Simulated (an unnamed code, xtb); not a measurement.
System: sum formula H4OBr, charge 1, multiplicity 1. It need not be the lowest isomer of its formula. 
Coordinates optimised at B3LYP-D3(BJ)/def2-TZVP (unnamed code):
```
O
H 1 0.9764
H 1 0.9764 2 111.90
H 1 1.0488 2 113.61 3 -130.31
Br 4 2.0155 2 148.68 1 177.75
H 5 1.4338 4 95.52 2 -113.36
```
Charge +1, spin multiplicity 1.

Harmonic wavenumbers from GFN2-xTB (xtb, at its own minimum), cm⁻¹: 112, 138, 169, 191, 346, 1047, 1354, 1369, 2547, 2869, 3332, 3369.

Question: Give the harmonic wavenumbers at B3LYP-D3(BJ)/def2-TZVP (unnamed code, finite differences of forces, unscaled).

Answer: 135, 234, 350, 354, 531, 975, 1593, 1637, 2428, 2563, 3635, 3714 cm⁻¹. Zero-point energy 25.9 kcal/mol.

Question: From these and the geometry, give the ideal-gas thermochemistry at 298.15 K and 1 atm (rigid rotor, harmonic oscillator).

Answer: Point group Cs, rotational symmetry number 1. Rotational constants 141, 3.454, 3.432 GHz. S(trans) 39.72, S(rot) 22.78, S(vib) 7.74, S(elec, spin only) 0.00, S 70.2 cal/(mol K). H(298) - H(0) 3.72 kcal/mol; G - E(el) 8.7 kcal/mol.
